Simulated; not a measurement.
All-electron atom: Ts in [Rn] 5f14 6d10 7s2 7p5 (a chosen configuration; the ground configuration is not known).

All-electron calculation, Dirac Kohn-Sham, BLYP, spin-unpolarised, spherical densities, finite nucleus; open shells fill j = l - 1/2 first; Fermi nuclear charge, rms radius 6.13 fm (estimated from 0.836 A^(1/3) + 0.57 fm). Program: a radial shooting solver on a logarithmic mesh with Libxc functionals.

Energy parts (hartree):
| part | energy |
|---|---|
| total | -53528.7388 |
| kinetic | 80803.3863 |
| electron-nucleus | -152278.0558 |
| Hartree | 18719.0461 |
| exchange-correlation | -773.1155 |

Orbitals (lengths in bohr, moments of r in powers of bohr; r(90%) holds 90 % of the orbital's charge):
orbital	occ.	eigenvalue (hartree)	r(90%)
1s1/2	2	-7945.729	0.0173
2s1/2	2	-1651.639	0.0600
2p1/2	2	-1618.341	0.0499
2p3/2	4	-1102.777	0.0692
3s1/2	2	-447.5047	0.147
3p1/2	2	-429.3866	0.139
3p3/2	4	-303.7432	0.174
3d3/2	4	-273.5724	0.154
3d5/2	6	-253.4389	0.162
4s1/2	2	-131.0206	0.304
4p1/2	2	-121.7173	0.300
4p3/2	4	-85.38323	0.364
4d3/2	4	-70.55079	0.359
4d5/2	6	-64.99977	0.375
4f5/2	6	-45.60694	0.355
4f7/2	8	-43.94998	0.362
5s1/2	2	-35.78894	0.584
5p1/2	2	-31.46388	0.594
5p3/2	4	-20.71084	0.717
5d3/2	4	-14.31981	0.763
5d5/2	6	-12.85233	0.798
6s1/2	2	-7.43029	1.16
6p1/2	2	-5.75239	1.22
5f5/2	6	-5.20105	0.924
5f7/2	8	-4.86485	0.945
6p3/2	4	-3.23944	1.53
6d3/2	4	-1.22333	1.91
6d5/2	6	-0.99425	2.05
7s1/2	2	-0.85701	2.71
7p1/2	2	-0.44016	3.26
7p3/2	3	-0.16348	4.84

The highest occupied level is 7p3/2 at -4.449 eV. Summed over all electrons, <r^2> = 98.39 bohr^2, which gives a Langevin (diamagnetic) susceptibility term of -77.9 x 10^-6 cm^3/mol.

Run on one thread of a shared host, so times are rough (Arm Neoverse N1): 0.27 s of CPU time, 0.27 s wall, 14 iterations on 2440 mesh points.
